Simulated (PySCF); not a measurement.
Diatomic cations of Sb with the halogens

PBE with double-zeta basis sets in PySCF, for the lowest determinant that a PBE0 search found; no spin–orbit coupling. De refers to high-spin ground-configuration atoms (the charge goes to the atom of lower measured ionisation energy or higher electron affinity, which is not always the lowest computed limit). A positive dipole points towards Sb; it is taken about the centre of mass and depends on that origin.

```tsv
M	basis	charged atom	state (unpaired electrons)	Re (Å)	ωe (cm⁻¹)	De (eV)	μ (D)
F	x2c-SVPall	Sb+	doublet (π ↑)	1.904	684	4.67	2.64
Cl	def2-SVP	Sb+	doublet (π ↑)	2.300	422	3.85	1.70
Br	def2-SVP	Sb+	doublet (π ↑)	2.431	296	3.65	2.60
At	def2-SVP	Sb+	doublet (π ↑)	2.706	206	n/a	3.28
```

The shortest bond is that of SbF⁺ (1.904 Å), the longest that of SbAt⁺ (2.706 Å).

The rows differ in basis set, which adds steps of its own.

Down a group the atoms grow and get heavier, so bonds lengthen and wavenumbers fall; this series shows no clear exception.

These are scalar-relativistic numbers at best; spin–orbit coupling would shift them, the dissociation energy most. For an ion De counts to the pair picked by the measured ionisation energies or electron affinities, which need not be the lowest pair at this level. States were picked by a PBE0 search and need not be the measured ground states.
